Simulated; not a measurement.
All-electron atom: Hf3+ in [Xe] 4f14 5d1.

Method: scalar-relativistic Kohn-Sham, BLYP, spin-polarised, spherical densities, finite nucleus; open shells are filled with parallel spins first (spin-orbit coupling, left out, can overturn this in heavy ions); Fermi nuclear charge, rms radius 5.347 fm; computed with a radial shooting solver on a logarithmic mesh with Libxc functionals.

Energy parts (eV):
part                       energy
total                  -410224.41
kinetic                 449345.34
electron-nucleus      -1009980.75
Hartree                 158785.39
exchange-correlation     -8374.39

Orbitals (lengths in bohr, moments of r in powers of bohr; r(90%) holds 90 % of the orbital's charge):
orbital  occ.  eigenvalue (eV)  r(90%)
1s up       1        -65299.67  0.0345
1s down     1        -65299.68  0.0345
2s up       1        -11190.89   0.125
2s down     1        -11190.85   0.125
2p up       3        -9832.234   0.117
2p down     3        -9832.202   0.117
3s up       1        -2570.620   0.306
3s down     1        -2570.615   0.306
3p up       3        -2164.580   0.312
3p down     3        -2164.574   0.312
3d up       5        -1683.297   0.293
3d down     5        -1683.276   0.293
4s up       1        -539.3594   0.673
4s down     1        -539.3329   0.673
4p up       3        -406.1149   0.724
4p down     3        -406.0905   0.724
4d up       5        -233.7841   0.804
4d down     5        -233.7527   0.804
4f up       7         -44.0057    1.14
4f down     7         -43.8973    1.14
5s up       1         -94.2830    1.63
5s down     1         -93.8548    1.63
5p up       3         -62.6262    1.94
5p down     3         -62.0405    1.93
5d up       1         -27.4723    2.96
5d down     0         -26.7730    3.00

The highest occupied level is 5d up at -27.472 eV. The electron density at the nucleus is 1.283e+06 e/bohr^3 (large components only). For comparison, the ionisation energy in NIST's Atomic Spectra Database is 33.37 eV (semi-empirical). In exact Kohn-Sham theory the highest level is minus the ionisation energy, but local and semilocal functionals leave it too shallow, through self-interaction and a potential that decays too fast; potentials with the right tail come closer. Spin moment in Bohr magnetons: 1. The density falls to 0.001 e/bohr^3 at r = 3.29 bohr. The spin density at the nucleus is -4.393 e/bohr^3 (1s -0.014, 2s -0.257, 3s 0.084, 4s 0.255, 5s -4.461).

The run behind this needed 0.42 s (wall time) on one thread (processor not recorded).
